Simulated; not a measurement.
All-electron atom: Fm XCI in [Ne]. Calculated with a radial shooting solver on a logarithmic mesh with Libxc functionals: scalar-relativistic Kohn-Sham, PBE, spin-polarised, spherical densities, finite nucleus; Fermi nuclear charge, rms radius 5.89 fm (estimated from 0.836 A^(1/3) + 0.57 fm).

Radial electron density D(r) = 4 pi r^2 rho(r):

r (bohr),D(r) (e/bohr)
0.0005514,15.99
0.0006021,17.89
0.0006627,20.21
0.0007237,22.56
0.0007966,25.39
0.0008769,28.54
0.0009576,31.71
0.001054,35.50
0.001151,39.30
0.001267,43.82
0.001384,48.31
0.001523,53.58
0.001676,59.26
0.001831,64.81
0.002015,71.21
0.0022,77.37
0.002422,84.36
0.002666,91.56
0.002911,98.26
0.003205,105.6
0.0035,112.2
0.003852,119.1
0.00424,125.5
0.00463,130.9
0.005097,135.9
0.005566,139.6
0.006127,142.5
0.00669,143.9
0.007364,144.0
0.008106,142.7
0.008852,140.3
0.009744,136.4
0.01064,132.1
0.01171,127.0
0.01289,122.0
0.01408,118.0
0.0155,114.9
0.01692,113.8
0.01863,115.0
0.02034,118.4
0.02239,124.5
0.02465,132.7
0.02691,141.2
0.02963,150.3
0.03235,157.3
0.03561,162.0
0.0392,162.1
0.0428,157.5
0.04712,147.1
0.05145,133.0
0.05664,113.8
0.06234,92.44
0.06808,72.66
0.07494,52.63
0.08183,36.90
0.09007,23.34
0.09836,14.29
0.1083,7.692
0.1192,3.762
0.1301,1.781
0.1433,0.7052
0.1564,0.2702
0.1722,0.08319

D(r) has 2 maxima, at r = 0.00708, 0.0374 bohr, and minima at 0.0171 bohr, inside which lie 1.96 electrons.

The calculation behind this took 0.08 s of wall time on one thread (processor not recorded).
